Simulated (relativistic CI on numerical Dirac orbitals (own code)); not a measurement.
## What each ingredient does to the levels of Ra LV

Base calculation: Dirac-Coulomb-Breit CI, orbitals from a KLI potential per configuration, model QED, unscaled Slater integrals.

CI space (outside the closed core [Ar] 3d10): 4s2 4p4, 4s 4p5, 4s2 4p3 4d, 4p6, 4s2 4p3 4f, 4s 4p4 4d, 4s 4p4 4f, 4s2 4p2 4d 4f, 4p5 4d, 4s 4p3 4d2, 4p5 4f, 4p4 4d2, 4p3 4d3, 4p3 4d2 4f. Double excitations out of closed p, d and f shells are left out; levels of such configurations are missing from the list, as are those of other unlisted configurations, and high levels can miss mixing partners.

Variants: (1) P86 correlation estimate; (2) only the first 3 configurations; (3) one mean potential for all configurations. Shifts of the energy above 4s2 4p4 3P_2, in eV, for the lowest level and the first level of each name with at least 55 % of one term (blank where a level changes its place among those of its configuration and J or its character, or is not in the variant):

```tsv
Level	Base	Δ(1)	Δ(2)	Δ(3)
4s2 4p4 3P_2	0.000	0.000	0.000	0.000
4s2 4p4 1S_0	13.008	-0.001	-0.762	-0.002
4s2 4p3 4d 3P°_0	206.377	+0.219	+1.458	-0.017
4s2 4p4 3P_1	237.768	+0.001	+0.524	+0.004
4s2 4p4 1D_2	243.517	+0.002	+0.840	+0.004
4s 4p5 3P°_2	377.526	+0.079	+1.971	+0.043
4s2 4p4 3P_0	486.355	+0.003	+1.490	+0.008
4s2 4p3 4d 3G°_5	493.995	+0.221	+1.758	-0.026
4s2 4p3 4f 3D_1	501.968	+1.869		-0.186
4s 4p4 4d 3D_1	599.687	+0.287		+0.022
4s 4p4 4d 3P_0	604.632	+0.284		+0.022
4s 4p5 3P°_0	617.981	+0.087	+3.154	+0.043
4s 4p4 4d 5F_5	625.378	+0.311		+0.015
```

At this charge energies of transitions that change n are usually good to better than 1 %, and those within a shell (Δn = 0) to a few per cent.

Ionisation energy from the two ground configurations alone: base 3297.96 eV; P86 correlation estimate 3299.82 eV. The NIST ASD value (theoretical) is 3298 eV.

LS names give the leading component of a level, which can be under half, so a name can repeat, a term be missing and a line seem to break the LS rules.

Run times: 4 timed runs behind this needed 0.21 to 3.9 s of wall time each, on one thread of Arm Neoverse N1. The hosts were shared with other jobs, which can slow a run.
